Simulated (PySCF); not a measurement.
Al(F)(Me)2(NH3) (C2H9AlFN), SMILES N.[Al]([F])([CH3])[CH3] (of its parts, which are bonded in the computed structure), neutral, multiplicity 1. Atoms are numbered in the order given.

```xyz
14

Al    -0.1394     0.1567     0.1438
F      0.5268     1.6612    -0.2819
C      0.3792    -0.5130     1.9188
H     -0.1751     0.0104     2.7169
H      1.4508    -0.3581     2.1342
H      0.1673    -1.5886     2.0526
C     -1.9130    -0.2172    -0.6194
H     -2.7016     0.3319    -0.0766
H     -2.1893    -1.2851    -0.5645
H     -1.9934     0.0910    -1.6764
N      1.1020    -0.9276    -1.1027
H      0.9590    -1.9370    -1.0577
H      2.0780    -0.7414    -0.8670
H      0.9643    -0.6373    -2.0720
```
Charge 0, spin multiplicity 1.

Coordinates come from a PBE0-D3(BJ)/def2-SVP optimisation. The structure was generated by enumeration; whether it is a known compound was not checked.

Calculation: PBE/pcSseg-1 in PySCF.

GIAO shieldings, no solvent; atoms alike by connectivity are averaged. δ = σ(ref) − σ: ¹⁹F against CFCl3 (σ = 133.6 ppm); ¹³C against TMS (σ = 182.0 ppm); ¹H against TMS (σ = 31.49 ppm); ¹⁵N against NH3 (σ = 267.0 ppm), references at their B3LYP-D3(BJ)/def2-TZVP geometries, non-relativistic.

```csv
nucleus,atoms,count,δ (ppm)
¹⁹F,F2,1,-214.8
¹³C,"C3, C7",2,-12.3
¹H,"H12, H13, H14",3,1.69
¹H,"H4, H5, H6, H8, H9, H10",6,-0.64
¹⁵N,N11,1,41.8
```
